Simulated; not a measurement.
## Energy profile

The step: CH₅BrOSi ([CH3][SiH]([OH])[Br]) → CH₄OSi ([CH3][SiH][O]) + HBr; bonds formed: Br2–H4; bonds broken: Si1–Br2, O3–H4 (atoms numbered as in the saddle structure below).

```
9
angstrom
Si -0.6527 0.7356 0.0913
Br 1.1419 -0.9125 -2.3358
O -0.2706 1.3681 -1.2766
H 0.3700 0.6229 -1.8410
H -1.8290 1.3522 0.7382
C 0.1980 -0.5792 1.0238
H 1.1971 -0.7438 0.6183
H -0.3656 -1.5099 0.8918
H 0.2109 -0.3334 2.0901
```

Electronic energies by CCSD(T) at an estimated basis limit (MP2 extrapolated from triple and quadruple zeta, plus CCSD(T) − MP2 in triple zeta), on PBE0-D4/def2-TZVP structures; CH5BrOSi, closed shell; no counterpoise correction. Program: an electronic-structure code. Basis: def2-TZVPP and def2-QZVPP. Cores are frozen in the correlated methods. Filled d shells of the heavier atoms are correlated. The def2 sets are not built for correlating such inner shells, so the correlated values are less sure here. Extrapolation: Hartree–Fock as exp(−7.88 √X), correlation as X^−2.97.

Problem. Give the profile in kcal/mol, counted from the start structure. (Judge from chemistry; the value comes from the calculation.)

Solution. The calculation gives:
```tsv
point	kcal/mol
start structure	0.00
saddle	63.61
end structure	61.47
separated: CH4OSi (linked as [CH3][SiH][O]; Si1, O3, H5, C6, H7, H8, H9; singlet) + HBr (Br2, H4; singlet)	70.15
```

No T1 diagnostic of these runs exceeds 0.019.

For scale, one of the runs: CCSD(T)/def2-TZVPP, 222 basis functions, launched by `dft run in.yaml --threads 4 --pin off --events-out ev --progress --plain --max-ram 9574MiB`. Hardware: 4 CPU threads of an Arm Neoverse V1, shared host. Wall time 2.2 min; peak host memory 3.5 GiB.
